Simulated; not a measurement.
## CH4ClFSi: structure from calculated spectroscopic constants

These gas-phase data were calculated for one isomer of CH4ClFSi at r2SCAN-D4/def2-SVP (harmonic, unscaled wavenumbers; equilibrium rotational constants with average atomic masses):

| Quantity | Value |
| --- | --- |
| rotational constants | 6.041, 3.265, 2.372 GHz |
| all wavenumbers above 1500 cm⁻¹ | 3155, 3150, 3041, 2278 |
| dipole moment | 2.23 D (PBE0/def2-TZVPD) |

Candidates:

(1) `C[Si@H](F)Cl`, a singlet
(2) `F[SiH2]CCl`, a singlet

Task: Assign the data to one candidate and say why.

Result: Candidate (1). 1 mode lies between 2000 and 2380 cm⁻¹, one for each Si–H bond, while (2) has 2.

The same quantities for all candidates:

|  | rotational constants (GHz) | wavenumbers above 1500 cm⁻¹ | dipole (D) | E above the lowest, r2SCAN-D4/def2-SVP (kcal/mol) |
| --- | --- | --- | --- | --- |
| (1) | 6.041, 3.265, 2.372 | 3155, 3150, 3041, 2278 | 2.23 | 0.0 |
| (2) | 17.53, 1.814, 1.696 | 3158, 3080, 2278, 2267 | 0.57 | 46.0 |

Harmonic stretches to hydrogen usually lie a few per cent above observed fundamentals. Each candidate is one conformer. Programs: an electronic-structure code.

Cost: 6 timed runs behind this (inputs of 8 atoms) took 12 s to 2.9 min of wall time each (median 34 s), on 2 threads of Intel Xeon at 2.5 GHz (Skylake/Cascade Lake). Launch command: `dft run input.yaml --threads 2 --pin off --max-ram 4350MiB --events-out events.jsonl --progress --plain --runs-dir runs`. The hosts were shared with other jobs. The program was a development build.
